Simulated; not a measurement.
Species: Ce4+. Configuration: [Kr] 4d10 5s1.75 5p6 5d0.25 (fractional occupations, a model configuration).

Calculated with a radial shooting solver on a logarithmic mesh with Libxc functionals: Dirac Kohn-Sham, PBE, spin-unpolarised, spherical densities, point nucleus; open shells fill j = l - 1/2 first.

Energy parts (eV):
part                      energy
total                 -241149.10
kinetic                258754.52
electron-nucleus      -585002.32
Hartree                 90774.20
exchange-correlation    -5675.50

Orbitals (lengths in bohr, moments of r in powers of bohr; <r^-3> diverges for s and p1/2; r(max) is where P^2 peaks):
orbital  occ.  eigenvalue (eV)  <r^-3>   r(max)      <r^4>
1s1/2       2        -40280.88       -  0.01574  1.775e-06
2s1/2       2        -6485.328       -  0.08921  0.0002923
2p1/2       2        -6125.113       -  0.06798  0.0001839
2p3/2       4        -5678.574    7086  0.07324  0.0002294
3s1/2       2        -1433.540       -   0.2549    0.01191
3p1/2       2        -1281.110       -   0.2416    0.01109
3p3/2       4        -1193.371    1430   0.2530    0.01310
3d3/2       4        -927.0069   234.3   0.2034    0.01004
3d5/2       6        -908.1764   213.1   0.2066    0.01057
4s1/2       2        -326.1727       -   0.5926     0.3005
4p1/2       2        -269.4227       -   0.6017     0.3506
4p3/2       4        -250.3708   311.8   0.6257     0.4108
4d3/2       4        -157.0603   42.82   0.6452     0.6168
4d5/2       6        -153.6850   38.61   0.6530     0.6482
5s1/2    1.75         -79.3972       -    1.344      8.047
5p1/2       2         -62.8195       -    1.451      11.87
5p3/2       4         -59.5623   53.32    1.508      13.81
5d3/2    0.25         -36.0372   5.355    1.845      37.52
5d5/2       0         -35.6182   4.841    1.866      39.10

The highest occupied level is 5d3/2 at -36.037 eV. The density falls to 0.001 e/bohr^3 at r = 3.36 bohr. Summed over all electrons, <r^2> = 35.26 bohr^2, which gives a Langevin (diamagnetic) susceptibility term of -27.9 x 10^-6 cm^3/mol.

The calculation behind this took 0.19 s of wall time on one thread (processor not recorded).
